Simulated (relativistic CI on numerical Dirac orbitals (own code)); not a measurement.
Level scheme of Bk⁵³⁺

Calculated at this level of theory: Dirac-Coulomb-Breit CI, KLI orbitals optimised for each configuration, model QED, unscaled Slater integrals (own radial code, finite nucleus).

CI space (outside the closed core [Ar] 3d10): 4s2 4p6 4d8, 4s2 4p6 4d7 4f, 4s2 4p5 4d9, 4s2 4p5 4d8 4f, 4s 4p6 4d9, 4s 4p6 4d8 4f, 4s2 4p6 4d7 5s, 4s2 4p6 4d6 4f 5s, 4s2 4p6 4d7 5p, 4s2 4p5 4d8 5s, 4s2 4p6 4d7 5f, 4p6 4d9 4f, 4s2 4p6 4d6 5s 5p, 4s 4p6 4d7 4f 5s, 4s2 4p5 4d8 5d, 4s2 4p6 4d7 6p, 4s 4p6 4d8 5p, 4s2 4p5 4d8 5g, 4s2 4p6 4d7 6f, 4p6 4d9 5p, 4s2 4p5 4d8 6s, 4p6 4d8 4f 5s, 4s2 4p6 4d7 7p, 4p6 4d10, 4p5 4d10 4f, 4p6 4d9 5s, 4p5 4d10 5s, 4p5 4d9 4f 5s. Double excitations out of closed p, d and f shells are left out; levels of such configurations are missing from the list, as are those of other unlisted configurations, and high levels can miss mixing partners. These lack a partner that the ground configuration has and come out too high: 4s2 4p5 4d8 5d, 4s2 4p5 4d8 5g, 4s2 4p5 4d8 6s.

The lowest level is 4s2 4p6 4d8 3F_4, with 84 % of that term; Hund's rules for 4s2 4p6 4d8 give 3F with J = 4, in agreement.

```tsv
No.	Configuration	Term	J	E (cm⁻¹)	%	Next component (%)	Lifetime (s)	jj configuration (%)
1	4s2 4p6 4d8	3F	4	0	84	16 1G		4d5/2^4 (99)
2	4s2 4p6 4d8	1D	2	43926	48	43 3P	2.74e+01	4d5/2^4 (100)
3	4s2 4p6 4d8	1S	0	150378	53	47 3P	7.66e-02	4d5/2^4 (99)
4	4s2 4p6 4d8	3F	3	576120	100		2.25e-07	4d3/2^3 4d5/2^5 (100)
5	4s2 4p6 4d8	3P	2	623173	51	29 3F	3.93e-07	4d3/2^3 4d5/2^5 (99)
6	4s2 4p6 4d8	3P	1	644886	100		3.23e-07	4d3/2^3 4d5/2^5 (100)
7	4s2 4p6 4d8	1G	4	646707	84	16 3F	8.29e-07	4d3/2^3 4d5/2^5 (99)
8	4s2 4p6 4d8	3F	2	1188758	63	31 1D	1.47e-07	4d3/2^2 4d5/2^6 (99)
9	4s2 4p6 4d8	3P	0	1310896	53	47 1S	1.20e-07	4d3/2^2 4d5/2^6 (99)
10	4s2 4p6 4d7 4f	3G°	4	2438653	29	15 5F°	3.19e-10	4d5/2^3 4f5/2 (99)
11	4s2 4p6 4d7 4f	5G°	5	2455640	27	22 3G°	1.47e-09	4d5/2^3 4f5/2 (94)
12	4s2 4p6 4d7 4f	3F°	3	2464607	21	18 3D°	1.68e-10	4d5/2^3 4f5/2 (96)
13	4s2 4p6 4d7 4f	3P°	2	2471058	26	24 5P°	7.06e-10	4d5/2^3 4f5/2 (98)
14	4s2 4p6 4d7 4f	3F°	2	2481454	45	23 3D°	2.43e-10	4d5/2^3 4f5/2 (98)
15	4s2 4p6 4d7 4f	3H°	6	2483397	25	21 5H°	2.45e-04	4d5/2^3 4f5/2 (96)
16	4s2 4p6 4d7 4f	3I°	7	2489297	33	21 3K°	4.44e-02	4d5/2^3 4f5/2 (99)
17	4s2 4p6 4d7 4f	3D°	1	2500936	61	12 5D°	1.78e-10	4d5/2^3 4f5/2 (97)
18	4s2 4p6 4d7 4f	3G°	4	2514252	30	21 1G°	6.24e-09	4d5/2^3 4f5/2 (96)
19	4s2 4p6 4d7 4f	3F°	3	2530358	31	29 3G°	6.85e-09	4d5/2^3 4f5/2 (95)
20	4s2 4p6 4d7 4f	3P°	0	2556080	61	32 5D°	5.34e-09	4d5/2^3 4f5/2 (99)
21	4s2 4p6 4d7 4f	3F°	3	2587453	33	17 3G°	7.25e-10	4d5/2^3 4f5/2 (95)
22	4s2 4p6 4d7 4f	3H°	5	2593031	25	21 1H°	4.19e-09	4d5/2^3 4f5/2 (93)
23	4s2 4p6 4d7 4f	3P°	1	2603233	34	28 3D°	4.28e-10	4d5/2^3 4f5/2 (93)
24	4s2 4p6 4d7 4f	3D°	2	2613433	31	22 3F°	8.44e-10	4d5/2^3 4f5/2 (86)
25	4s2 4p6 4d7 4f	3G°	4	2614084	29	20 3H°	2.74e-09	4d5/2^3 4f5/2 (92)
26	4s2 4p6 4d7 4f	3H°	6	2626453	45	30 5G°	3.93e-06	4d5/2^3 4f7/2 (96)
27	4s2 4p6 4d7 4f	5I°	8	2636991	53	39 3K°	2.43e-05	4d5/2^3 4f7/2 (100)
28	4s2 4p6 4d7 4f	3D°	3	2647041	28	18 3F°	2.14e-10	4d5/2^3 4f7/2 (79)
29	4s2 4p6 4d7 4f	3D°	2	2648893	26	20 3P°	1.64e-10	4d5/2^3 4f7/2 (78)
30	4s2 4p6 4d7 4f	3I°	7	2657908	42	42 5H°	1.49e-05	4d5/2^3 4f7/2 (98)
31	4s2 4p5 4d9	3F°	4	2676906	50	27 4s2 4p6 4d7 4f 3F°	9.71e-11	4p3/2^3 4d5/2^5 (50)
32	4s2 4p5 4d9	1D°	2	2687485	19	19 4s2 4p6 4d7 4f 3D°	1.26e-10	4d5/2^3 4f7/2 (57)
33	4s2 4p6 4d7 4f	3G°	5	2695431	50	18 3H°	5.24e-09	4d5/2^3 4f7/2 (93)
34	4s2 4p6 4d7 4f	3F°	4	2733091	32	21 1G°	5.14e-11	4d5/2^3 4f7/2 (86)
35	4s2 4p6 4d7 4f	3H°	6	2752681	51	27 5G°	1.50e-05	4d5/2^3 4f7/2 (98)
36	4s2 4p6 4d7 4f	3F°	4	2785134	36	17 5D°	2.67e-11	4d5/2^3 4f7/2 (92)
37	4s2 4p6 4d7 4f	3P°	1	2789625	29	19 3D°	9.76e-12	4d5/2^3 4f7/2 (80)
38	4s2 4p6 4d7 4f	3P°	2	2795854	29	22 3D°	1.56e-10	4d5/2^3 4f7/2 (97)
39	4s2 4p6 4d7 4f	3H°	5	2808454	21	21 3G°	1.71e-12	4d5/2^3 4f7/2 (70)
40	4s2 4p6 4d7 4f	3G°	5	2821867	42	22 5F°	5.89e-08	4d5/2^3 4f7/2 (98)
41	4s2 4p6 4d7 4f	3D°	3	2824231	32	16 3F°	4.31e-12	4d5/2^3 4f7/2 (71)
42	4s2 4p5 4d9	3F°	4	2825603	29	18 4s2 4p6 4d7 4f 3F°	1.86e-12	4d5/2^3 4f7/2 (45)
43	4s2 4p5 4d9	3D°	3	2843043	22	20 4s2 4p6 4d7 4f 3D°	2.87e-12	4d5/2^3 4f7/2 (48)
44	4s2 4p6 4d7 4f	3F°	3	2857017	22	21 3G°	1.87e-12	4d5/2^3 4f7/2 (61)
45	4s2 4p6 4d7 4f	3D°	2	2859996	23	15 4s2 4p5 4d9 1D°	1.84e-12	4d5/2^3 4f7/2 (36)
```

Energies count from the lowest computed level; ° marks odd parity; lifetimes are radiative, by E1, M1, E2, M2, E3 decay to levels of this space only. Filled j subshells are mostly left out of the jj labels.

The mean weight of the leading LS term, summed over parents, in these 45 levels is 41 %, and that of the leading jj configuration (from the same eigenvectors) 88 %, so jj coupling describes them better and the LS labels are nominal.

At this charge energies of transitions that change n are usually good to better than 1 %, and those within a shell (Δn = 0) to a few per cent.

LS names give the leading component of a level, which can be under half, so a name can repeat, a term be missing and a line seem to break the LS rules.

Cost: the calculation behind this took 9.1 s on one thread of Intel Xeon Platinum 8375C (Ice Lake). The host was shared with other jobs.
